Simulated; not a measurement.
The numbers below are computed, except where a source is named.
Bh3+, 104 electrons, occupied as [Hg] 5f14 6p4 6d4 7d2 (not the ground configuration).

Level of theory: scalar-relativistic Kohn-Sham, LDA (Slater exchange, VWN5 correlation), spin-polarised, spherical densities, finite nucleus; open shells are filled with parallel spins first (spin-orbit coupling, left out, can overturn this in heavy ions); Fermi nuclear charge, rms radius 5.97 fm (estimated from 0.836 A^(1/3) + 0.57 fm) (a radial shooting solver on a logarithmic mesh with Libxc functionals).

Energy parts (eV):
total: -1128011.52
kinetic: 1438040.58
electron-nucleus: -2952962.89
Hartree: 403354.83
exchange-correlation: -16444.05

Orbitals (lengths in bohr, moments of r in powers of bohr):
\begin{tabular}{lrrr}
orbital & occ. & eigenvalue (eV) & <r^2> \\ \hline
1s up & 1 & -169791.0 & 0.0001651 \\
1s down & 1 & -169790.8 & 0.0001651 \\
2s up & 1 & -33840.86 & 0.002415 \\
2s down & 1 & -33840.61 & 0.002415 \\
2p up & 3 & -26253.37 & 0.002398 \\
2p down & 3 & -26253.10 & 0.002398 \\
3s up & 1 & -8980.562 & 0.01561 \\
3s down & 1 & -8980.401 & 0.01561 \\
3p up & 3 & -6941.020 & 0.01809 \\
3p down & 3 & -6940.855 & 0.01809 \\
3d up & 5 & -5575.709 & 0.01533 \\
3d down & 5 & -5575.507 & 0.01533 \\
4s up & 1 & -2524.968 & 0.07005 \\
4s down & 1 & -2524.706 & 0.07005 \\
4p up & 3 & -1863.421 & 0.08642 \\
4p down & 3 & -1863.154 & 0.08641 \\
4d up & 5 & -1343.587 & 0.09316 \\
4d down & 5 & -1343.294 & 0.09315 \\
4f up & 7 & -842.0327 & 0.08551 \\
4f down & 7 & -841.7558 & 0.08550 \\
5s up & 1 & -655.2060 & 0.2754 \\
5s down & 1 & -654.6634 & 0.2753 \\
5p up & 3 & -437.4858 & 0.3640 \\
5p down & 3 & -436.9437 & 0.3637 \\
5d up & 5 & -252.6682 & 0.4776 \\
5d down & 5 & -251.9778 & 0.4756 \\
6s up & 1 & -144.6666 & 1.213 \\
6s down & 1 & -141.9264 & 1.196 \\
6p up & 3 & -89.3578 & 1.849 \\
6p down & 1 & -85.4862 & 1.828 \\
5f up & 7 & -83.2999 & 0.7939 \\
5f down & 7 & -81.8540 & 0.7740 \\
6d up & 4 & -44.5008 & 3.357 \\
7s up & 0 & -40.9808 & 5.745 \\
6d down & 0 & -40.2468 & 3.437 \\
7s down & 0 & -37.5578 & 5.939 \\
7p up & 0 & -27.8363 & 9.307 \\
7p down & 0 & -25.1460 & 9.756 \\
7d up & 2 & -16.7806 & 17.61 \\
6f up & 0 & -16.0588 & 11.82 \\
7d down & 0 & -14.7931 & 19.64 \\
6f down & 0 & -13.5007 & 14.05 \\
\end{tabular}

The highest occupied level is 7d up at -16.781 eV. The configuration is held as typed, so some empty levels lie below it. Spin moment in Bohr magnetons: 8. The electron density at the nucleus is 2.554e+07 e/bohr^3 (large components only). Summed over all electrons, <r^2> = 80.00 bohr^2, which gives a Langevin (diamagnetic) susceptibility term of -63.4 x 10^-6 cm^3/mol. The density falls to 0.001 e/bohr^3 at r = 5.23 bohr.

Time and hardware: the calculation behind this needed 0.5 s (wall time) on one thread (processor not recorded).
